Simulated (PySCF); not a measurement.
C4H5 (SMILES C=[C]C=C), doublet, geometry from GFN2-xTB.

Here is a job for PySCF.
```python
from pyscf import gto, scf, dft

mol = gto.Mole()
mol.atom = '''
    C     0.846922    1.666202   -0.087472
    C     0.098797    0.626242    0.042347
    C    -0.689093   -0.455535    0.180704
    C    -0.314503   -1.747230   -0.104834
    H     1.478742    2.032736    0.712299
    H     0.890577    2.241590   -1.004097
    H    -1.695126   -0.277397    0.547122
    H     0.671379   -1.971071   -0.469908
    H    -0.998312   -2.563934    0.030112
'''
mol.basis = '6-31g'
mol.charge = 0
mol.spin = 1
mol.verbose = 4
mol.build()

mf = dft.UKS(mol)
mf.xc = 'm062x'
mf.kernel()
```

Problem. What does this run give for the nuclear repulsion energy, number of basis functions, <S^2>, Mulliken (on the basis functions themselves) charges in atom order, total energy?

Solution. 
```yaml
nuclear_repulsion_energy: 96.6893 Eh
number_of_basis_functions: 46
"<S^2>": 0.780
Mulliken (on the basis functions themselves) charges in atom order: C1 -0.46, C2 0.09, C3 -0.18, C4 -0.29, H5 0.17, H6 0.17, H7 0.19, H8 0.16, H9 0.15
total_energy: -155.2038 Eh
```

These values belong to the state on which the SCF converged, which isn't shown to be the lowest.
